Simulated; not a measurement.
The numbers below are computed, except where a source is named.
Trend from Cr4+ to Sg4+: ionisation energy by Delta-SCF between NIST ground configurations, and size. Level of theory: non-relativistic Kohn-Sham, SCAN, spin-polarised, spherical densities, point nucleus; open shells are filled with parallel spins first (spin-orbit coupling, left out, can overturn this in heavy ions); meta-GGA in the generalised Kohn-Sham scheme (a radial shooting solver on a logarithmic mesh with Libxc functionals).

| species | configuration | IE (eV) | NIST (eV) | kind | r at 0.001 e/bohr^3 (bohr) |
|---|---|---|---|---|---|
| Cr4+ | [Ar] 3d2 | 69.310 | 69.46 | semi-emp. | 2.52 |
| Mo4+ | [Kr] 4d2 | 54.506 | 54.42 | semi-emp. | 3.01 |
| W4+ | [Xe] 4f14 5d2 | 51.786 | 51.6 | semi-emp. | 3.12 |
| Sg4+ | [Rn] 5f14 6d2 | 48.410 | 47.2 | semi-emp. | 3.33 |

Reference values: NIST Atomic Spectra Database (exp. = measured, semi-emp. = semi-empirical, theory = theoretical value adopted there). Relativity is left out here, which matters for elements this heavy. Open shells are spherical and high-spin; term and fine-structure splittings are not resolved.

Timing: 8 timed runs behind this took 0.14 to 0.32 s of wall time each (median 0.26 s), on one thread (processor not recorded).
